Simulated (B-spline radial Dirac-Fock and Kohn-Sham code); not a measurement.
**Elastic scattering of 339 eV electrons by neutral bohrium**

The computed values come from a radial atomic solver: relativistic (Dirac) partial waves in the static field of the Dirac-Fock atom with Furness-McCarthy exchange, without polarisation or absorption potentials.

```
θ (°)  dσ/dΩ (a₀²/sr)  Sherman function
    0             119             0.000
   10            30.4            -0.010
   20            1.24            -0.117
   30            2.76             0.082
   40            1.31             0.209
   50          0.0222             0.682
   60           0.598            -0.332
   70           0.893            -0.213
   80           0.361            -0.143
   90          0.0918             0.624
  100           0.187             0.363
  110           0.117             0.095
  120          0.0963            -0.508
  130           0.362            -0.188
  140           0.393            -0.112
  150          0.0568            -0.106
  160           0.220             0.073
  170            1.19             0.013
  180            1.80             0.000
```

The total elastic cross section is 14.4 a₀², the first transport cross section 4.10 a₀² and the second, weighted with (3/2) sin²θ, 5.09 a₀². The mean deflection is ⟨1 − cos θ⟩ = 0.285, and 9.8 % of the collisions scatter beyond 90°.

On this grid of angles the cross section has minima near 20°, 50°, 90°, 120°, 150°, from interference among the few low partial waves with large phase shifts.
